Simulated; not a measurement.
Task: These are the eigenvalues of the occupied orbitals of an atom or ion with whole-number occupations (eV). Method: scalar-relativistic Kohn-Sham, PBEsol, spin-polarised, spherical densities, finite nucleus; Fermi nuclear charge, rms radius of each element as measured or else 0.836 A^(1/3) + 0.57 fm; computed with a radial shooting solver on a logarithmic mesh with Libxc functionals.

1s down: -174106.4
1s up: -174106.4
2s up: -34841.76
2s down: -34841.63
2p up: -26860.14
2p down: -26860.02
3s up: -9262.051
3s down: -9261.997
3p up: -7119.987
3p down: -7119.932
3d up: -5714.179
3d down: -5714.085
4s up: -2609.438
4s down: -2609.330
4p up: -1915.047
4p down: -1914.948
4d up: -1379.659
4d down: -1379.542
4f up: -867.1514
4f down: -867.0386
5s up: -673.1650
5s down: -672.9065
5p up: -444.5454
5p down: -444.3164
5d up: -253.3837
5d down: -253.1515
6s up: -140.1835
6s down: -139.0179
6p up: -82.5430
6p down: -80.2773
5f up: -78.2465
5f down: -77.6871
6d up: -37.9533
6f up: -12.7777

Which element is it, and in what charge state? The configuration may be excited. Open shells, if any, are filled with parallel spins first.

Result: Z = 108, hassium, charge +3: Hs3+ in [Rn] 5f14 6d4 6f1. The list shows which subshells hold electrons but not how many an open one holds; the 1s level, -6398.3 hartree, gives Z - s = 113.1 by -(Z - s)^2/2, which with screening and relativity narrows Z to a few neighbours, and the depths of the outer levels then fix element, charge and occupations together.

Run time: the calculation behind this took 0.39 s of wall time on one thread (processor not recorded).
